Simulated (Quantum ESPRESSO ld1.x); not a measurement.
Results of a calculation; reference values are marked as such.
Ho II, configuration [Xe] 4f11.5 6s0.5 (fractional occupations, a model configuration). Level of theory: scalar-relativistic Kohn-Sham, LDA (Slater exchange, VWN5 correlation), spin-polarised, spherical densities, point nucleus; open shells are filled with parallel spins first (ld1.x of Quantum ESPRESSO 7.5).

Unscreened Slater integrals over Kohn-Sham orbitals (eV). They are taken over the spin-up orbitals.

integral     value
F0(4f,4f)   29.859
F2(4f,4f)   13.630
F4(4f,4f)   8.4533
F6(4f,4f)   6.0552
F0(4f,6s)   8.5617
G3(4f,6s)  0.34548
F0(4f,5p)   19.038
F2(4f,5p)   6.5079
G2(4f,5p)   3.6538
G4(4f,5p)   2.7322
F0(4f,5s)   21.794
G3(4f,5s)   4.2502
F0(6s,6s)   6.5924
F0(6s,5p)   8.2065
G1(6s,5p)  0.65625
F0(6s,5s)   8.3454
G0(6s,5s)  0.32859
F0(5p,5p)   15.990
F2(5p,5p)   8.5281
F0(5p,5s)   17.315
G1(5p,5s)   11.410
F0(5s,5s)   19.109

Derived for the open shells (J is the average intra-shell exchange parameter used in DFT+U). 4f: F4/F2 = 0.620, F6/F2 = 0.444, J = (286 F2 + 195 F4 + 250 F6)/6435 = 1.097 eV.

The run behind this took 1.2 s (wall time) on one thread (processor not recorded).
